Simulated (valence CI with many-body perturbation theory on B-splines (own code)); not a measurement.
**Level structure of Sg XLIII**

Computed by configuration interaction combined with many-body perturbation theory (CI+MBPT): four valence electrons over a frozen Dirac-Fock core [Kr] 4d10 4f14, a basis of 11 s, 11 p, 10 d, 8 f, 5 g, 2 h functions for each j, with the one-electron correlation potential Σ1 (screened to all orders), the two-electron term Σ2, the three-electron term Σ3, Breit, model QED; selected single and double excitations, second order for the rest, scaled by the run's own slope (own B-spline code, finite nucleus).

The last digits are not significant, and no measured levels were compared; by estimate large intervals hold to a few tenths of a per cent, small ones and those within an open d or f shell to about a per cent. The list stops below the first excitations out of the core. The start configuration was taken from a lighter ion of the sequence.

Levels 1 to 5 of 5, with energies above the lowest level, (5s^2 5p1/2^2) J=0. "Leading %" is the weight of the configuration and term that name the level; weights of strongly mixed levels are sums over their largest components and can fall short. In the jj column 3d3/2^4 stands for four electrons in 3d with j = 3/2. Lifetimes count E1, E2, E3, M1 and M2 decay at the calculated energies, and are blank where another channel may lead or the interval is too uncertain; long ones can be off by a factor of two.

| No. | Configuration | Term | J | E (cm⁻¹) | Leading % | g | Leading jj | Lifetime |
| --- | --- | --- | --- | --- | --- | --- | --- | --- |
| 1 | 5s2.5p2 | 3P | 0 | 0 | 68 |  | 5s^2 5p1/2^2 (100 %) |  |
| 2 | 5s2.5p2 | 3P | 1 | 1463600 | 100 | 1.497 | 5s^2 5p1/2 5p3/2 (100 %) | 29.4 ns |
| 3 | 5s2.5p2 | 1D | 2 | 1489800 | 65 | 1.168 | 5s^2 5p1/2 5p3/2 (100 %) | 111 ns |
| 4 | 5s.5p3 | 3P° | 2 | 2254200 | 48 | 1.523 | 5s 5p1/2^2 5p3/2 (99 %) | 25.2 ps |
| 5 | 5s.5p3 | 3D° | 1 | 2342200 | 31 | 1.123 | 5s 5p1/2^2 5p3/2 (97 %) | 641 fs |

The ionisation energy to 5s2.5p 2P°_1/2 of the next ion comes out as 1810.1 eV. All 5 levels together are meant to be complete up to 2574800 cm⁻¹.

Timing: the calculation behind this took 1.8 min of wall time on one thread of Arm Neoverse V1. The host was shared, so the time is rough.
